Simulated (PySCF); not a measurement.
Al2(mu-Cl)2(Cl)4 (Al2Cl6), SMILES [Cl][Al]([Cl])[Cl].[Cl][Al]([Cl])[Cl] (of the two monomers; the molecule is their bridged dimer), neutral, multiplicity 1. Atoms are numbered in the order given.

```xyz
8

Al     0.0000     0.0000     1.6104
Al     0.0000     0.0000    -1.6104
Cl    -1.6312     0.0000     0.0000
Cl     0.0000     1.8335     2.6103
Cl     0.0000    -1.8335     2.6103
Cl     1.6312     0.0000     0.0000
Cl     0.0000     1.8335    -2.6103
Cl     0.0000    -1.8335    -2.6103
```

The structure is a stationary point at B3LYP-D3(BJ)/def2-SVP. The isomer is the one that the SMILES or the coordinates give; other isomers of the formula were not compared.

Method: PySCF with B3LYP/def2-TZVP.

Symmetry labels are those of the subgroup D2h that the program uses (full group D2h).

List the valence orbital energies around the gap with their symmetry. (The exact figures need the calculation; the answer reports its results.)


```tsv
orbital	symmetry	energy (eV)
HOMO−7	B3u	-9.73
HOMO−6	Ag	-9.70
HOMO−5	B1u	-9.61
HOMO−4	B2g	-9.47
HOMO−3	Au	-9.45
HOMO−2	B1g	-9.28
HOMO−1	B3g	-9.24
HOMO	B2u	-9.16
LUMO	Ag	-1.33
LUMO+1	B1u	-0.90
LUMO+2	B3u	-0.67
LUMO+3	Ag	0.39
```
